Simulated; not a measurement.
Reactions of `[F][Sb]([F])[Cl]`.

Calculated with an electronic-structure code (gas phase, PBE0-D4/def2-TZVP geometries, no zero-point term in ΔE). CCSD(T)/CBS is the MP2 limit (def2-TZVPP, def2-QZVPP) plus CCSD(T) − MP2 in def2-TZVPP, frozen cores. Elements past krypton have def2 core potentials. For Br, I, Sb outer-core shells are correlated without core-valence functions, which leaves a few kJ/mol of doubt a bond. Scalar relativity is left out up to krypton. Each species was taken in one conformer, which may not be the lowest.

**Question.** Order these by ΔE at CCSD(T)/CBS, lowest first. (Estimate.)
A. `[F][Sb]([F])[Cl]` + `CB(F)OC(C)=O` → `[F][Sb]([F])[F]` + `CB(Cl)OC(C)=O`
B. `[F][Sb]([F])[Cl]` + `CCI` → `[F][SbH][F]` + `ClCCI`
C. `[F][Sb]([F])[Cl]` + `C=C(Br)OC` → `C[O][Sb]([F])[F]` + `C=C(Cl)Br`
D. `[F][Sb]([F])[Cl]` + `B[Si](O)(F)[SiH3]` → `[F][Sb]([SiH3])[Cl]` + `B[Si](O)(F)F`
E. `[F][Sb]([F])[Cl]` + `F[B]([AlH2])[SiH3]` → `[F][Sb]([SiH3])[Cl]` + `F[B](F)[AlH2]`
F. `[F][Sb]([F])[Cl]` + `O[SiH](F)C[SiH3]` → `[OH][Sb]([F])[F]` + `F[SiH](Cl)C[SiH3]`
G. `[F][Sb]([F])[Cl]` + `O=CC(F)(F)[SiH3]` → `[F][Sb]([F])[SiH3]` + `O=CC(F)(F)Cl`

**Answer.** E (-1.44 eV), D (-1.22 eV), F (+0.39 eV), C (+0.49 eV), A (+0.70 eV), G (+1.23 eV), B (+1.74 eV).

Largest T1 diagnostic: 0.015, for `[F][Sb]([F])[F]`.

Wall-clock times of runs on species here: CCSD(T)/def2-TZVPP single point (21 runs), 4.3 s to 4.8 min each. They ran on 2 to 4 threads of various AMD EPYC, Arm Neoverse and Intel Xeon processors (where recorded), plus one NVIDIA H100 GPU for 4 of the runs. Some shared hosts and GPUs; development build.
